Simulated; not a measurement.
Fr29+, configuration [Kr] 4d10 4f12.

Method: Dirac Kohn-Sham, BLYP, spin-unpolarised, spherical densities, finite nucleus; open shells fill j = l - 1/2 first; Fermi nuclear charge, rms radius 5.6951 fm; computed with a radial shooting solver on a logarithmic mesh with Libxc functionals.

Energy parts (eV):
part                       energy
total                  -651154.99
kinetic                 776628.18
electron-nucleus      -1611052.38
Hartree                 194175.74
exchange-correlation    -10906.53

Orbitals (lengths in bohr, moments of r in powers of bohr; <r^-3> diverges for s and p1/2):
orbital	occ.	eigenvalue (eV)	<r^4>	<r^2>	<r>	<r^-3>	small-component weight
1s1/2	2	-101994.8	2.627e-07	0.0003058	0.01480	-	1.12e-01
2s1/2	2	-19351.44	0.00003659	0.004543	0.06147	-	2.61e-02
2p1/2	2	-18673.80	0.00002122	0.003162	0.05009	-	2.62e-02
2p3/2	4	-15761.77	0.00003685	0.004333	0.05964	28910	2.27e-02
3s1/2	2	-5409.083	0.001300	0.02929	0.1596	-	8.90e-03
3p1/2	2	-5099.128	0.001111	0.02643	0.1503	-	8.86e-03
3p3/2	4	-4435.901	0.001661	0.03259	0.1675	7028	7.82e-03
3d3/2	4	-3931.230	0.001065	0.02461	0.1449	1244	7.71e-03
3d5/2	6	-3792.674	0.001198	0.02627	0.1500	987.0	7.43e-03
4s1/2	2	-1916.906	0.02567	0.1343	0.3449	-	3.25e-03
4p1/2	2	-1778.608	0.02616	0.1341	0.3434	-	3.16e-03
4p3/2	4	-1603.629	0.03702	0.1602	0.3759	1881	2.78e-03
4d3/2	4	-1379.086	0.03825	0.1589	0.3719	313.0	2.59e-03
4d5/2	6	-1345.503	0.04203	0.1669	0.3815	243.4	2.50e-03
4f5/2	6	-1053.332	0.04080	0.1552	0.3661	60.09	2.20e-03
4f7/2	6	-1044.518	0.04251	0.1587	0.3705	56.84	2.16e-03
5s1/2	0	-930.3603	0.3241	0.4891	0.6625	-	1.30e-03
5p1/2	0	-871.7060	0.3591	0.5127	0.6771	-	1.24e-03
5p3/2	0	-815.8762	0.4687	0.5874	0.7251	617.4	1.14e-03

The highest occupied level is 4f7/2 at -1044.5 eV. Summed over all electrons, <r^2> = 5.229 bohr^2, which gives a Langevin (diamagnetic) susceptibility term of -4.14 x 10^-6 cm^3/mol. The density falls to 0.001 e/bohr^3 at r = 1.19 bohr. The electron density at the nucleus is 4.081e+06 e/bohr^3. For comparison, the ionisation energy in NIST's Atomic Spectra Database is 1040 eV (theoretical). In exact Kohn-Sham theory the highest level is minus the ionisation energy, but local and semilocal functionals leave it too shallow, through self-interaction and a potential that decays too fast; potentials with the right tail come closer.

Beside tabulated values, note that spin-unpolarised runs miss the spin-polarisation part of the exchange energy of open shells.

Cost: the run behind this took 0.17 s on one thread (processor not recorded).
